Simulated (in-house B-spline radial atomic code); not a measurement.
The outermost shell (largest non-relativistic mean radius) with and without relativity; Dirac values are averaged over j. Computed with a B-spline radial code for spherical atoms: non-relativistic Hartree-Fock and Dirac-Hartree-Fock, averages of the configuration (point nuclei without relativity, finite nuclei with it).

For ions that NIST doesn't list, the configuration is carried over from the isoelectronic series.

```json
{"ion": "Be2+", "configuration": "1s2", "outermost shell": "1s", "radius non-relativistic (bohr)": "0.41414", "radius Dirac (bohr)": "0.41404", "radius change (%)": "-0.024894", "level non-relativistic (eV)": "-154.210", "level Dirac (eV)": "-154.24", "spin-orbit splitting (eV)": "-"}
{"ion": "Ne2+", "configuration": "[He] 2s2 2p4", "outermost shell": "2s", "radius non-relativistic (bohr)": "0.82785", "radius Dirac (bohr)": "0.82649", "radius change (%)": "-0.16358", "level non-relativistic (eV)": "-92.883", "level Dirac (eV)": "-93.058", "spin-orbit splitting (eV)": "-"}
{"ion": "Sc2+", "configuration": "[Ar] 3d1", "outermost shell": "3d", "radius non-relativistic (bohr)": "1.5436", "radius Dirac (bohr)": "1.552", "radius change (%)": "0.54778", "level non-relativistic (eV)": "-24.612", "level Dirac (eV)": "-24.453", "spin-orbit splitting (eV)": "0.02478"}
{"ion": "Cd2+", "configuration": "[Kr] 4d10", "outermost shell": "4d", "radius non-relativistic (bohr)": "1.2309", "radius Dirac (bohr)": "1.2405", "radius change (%)": "0.78125", "level non-relativistic (eV)": "-38.677", "level Dirac (eV)": "-38.068", "spin-orbit splitting (eV)": "0.80101"}
{"ion": "Pr2+", "configuration": "[Xe] 4f3", "outermost shell": "5p", "radius non-relativistic (bohr)": "1.8013", "radius Dirac (bohr)": "1.7654", "radius change (%)": "-1.9945", "level non-relativistic (eV)": "-38.755", "level Dirac (eV)": "-39.552", "spin-orbit splitting (eV)": "3.0166"}
{"ion": "Gd2+", "configuration": "[Xe] 4f7 5d1", "outermost shell": "?", "radius non-relativistic (bohr)": "?", "radius Dirac (bohr)": "?", "radius change (%)": "?", "level non-relativistic (eV)": "?", "level Dirac (eV)": "?", "spin-orbit splitting (eV)": "?"}
{"ion": "Ho2+", "configuration": "[Xe] 4f11", "outermost shell": "5p", "radius non-relativistic (bohr)": "1.5795", "radius Dirac (bohr)": "1.5254", "radius change (%)": "-3.4248", "level non-relativistic (eV)": "-44.309", "level Dirac (eV)": "-46.181", "spin-orbit splitting (eV)": "5.3424"}
{"ion": "W2+", "configuration": "[Xe] 4f14 5d4", "outermost shell": "?", "radius non-relativistic (bohr)": "?", "radius Dirac (bohr)": "?", "radius change (%)": "?", "level non-relativistic (eV)": "?", "level Dirac (eV)": "?", "spin-orbit splitting (eV)": "?"}
{"ion": "Re2+", "configuration": "[Xe] 4f14 5d5", "outermost shell": "5d", "radius non-relativistic (bohr)": "1.7325", "radius Dirac (bohr)": "1.7672", "radius change (%)": "2.0015", "level non-relativistic (eV)": "-27.530", "level Dirac (eV)": "-26.521", "spin-orbit splitting (eV)": "0.90843"}
{"ion": "Au2+", "configuration": "[Xe] 4f14 5d9", "outermost shell": "?", "radius non-relativistic (bohr)": "?", "radius Dirac (bohr)": "?", "radius change (%)": "?", "level non-relativistic (eV)": "?", "level Dirac (eV)": "?", "spin-orbit splitting (eV)": "?"}
{"ion": "Tl2+", "configuration": "[Xe] 4f14 5d10 6s1", "outermost shell": "6s", "radius non-relativistic (bohr)": "2.638", "radius Dirac (bohr)": "2.3402", "radius change (%)": "-11.289", "level non-relativistic (eV)": "-24.633", "level Dirac (eV)": "-28.415", "spin-orbit splitting (eV)": "-"}
{"ion": "At2+", "configuration": "[Xe] 4f14 5d10 6s2 6p3", "outermost shell": "6p", "radius non-relativistic (bohr)": "2.4455", "radius Dirac (bohr)": "2.3609", "radius change (%)": "-3.4597", "level non-relativistic (eV)": "-26.802", "level Dirac (eV)": "-27.466", "spin-orbit splitting (eV)": "3.9399"}
{"ion": "Mt2+", "configuration": "[Rn] 5f14 6d5 7s2", "outermost shell": "7s", "radius non-relativistic (bohr)": "3.0358", "radius Dirac (bohr)": "2.4432", "radius change (%)": "-19.52", "level non-relativistic (eV)": "-21.685", "level Dirac (eV)": "-28.263", "spin-orbit splitting (eV)": "-"}
```

(1) Fill in the row of Gd2+.

(2) Fill in the row of W2+.

(3) Fill in the row of Au2+.

## Answers

(1) outermost shell: 5d; radius non-relativistic (bohr): 2.339; radius Dirac (bohr): 2.3957; radius change (%): 2.4236; level non-relativistic (eV): -19.837; level Dirac (eV): -19.163; spin-orbit splitting (eV): 0.23529.

(2) outermost shell: 5d; radius non-relativistic (bohr): 1.8249; radius Dirac (bohr): 1.8645; radius change (%): 2.1735; level non-relativistic (eV): -25.717; level Dirac (eV): -24.76; spin-orbit splitting (eV): 0.7263.

(3) outermost shell: 5d; radius non-relativistic (bohr): 1.4588; radius Dirac (bohr): 1.4813; radius change (%): 1.5371; level non-relativistic (eV): -34.728; level Dirac (eV): -33.502; spin-orbit splitting (eV): 1.8106.

Timing: 26 timed runs behind this took 0.01 to 2.3 s of wall time each (median 0.28 s), on one thread (processor not recorded).
